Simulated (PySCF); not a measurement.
PySCF was given this input:
```python
from pyscf import gto, scf, dft

mol = gto.Mole()
mol.atom = '''
    Se   -0.000257    0.000685    0.132425
    F     1.147607    1.568263   -0.130961
    F     1.569159   -1.147982   -0.116094
    F    -1.147122   -1.569557   -0.119176
    F    -1.568674    1.146688   -0.134043
'''
mol.basis = 'pcseg-1'
mol.charge = -1
mol.spin = 1
mol.verbose = 4
mol.build()

mf = dft.UKS(mol)
mf.xc = 'b3lyp'
mf.kernel()
```

What does this run give for the number of basis functions, <S^2>, total energy?


* **number of basis functions**: 83
* **<S^2>**: 0.752
* **total energy**: -2800.6437 Eh

These values belong to the state on which the SCF converged, which isn't shown to be the lowest.
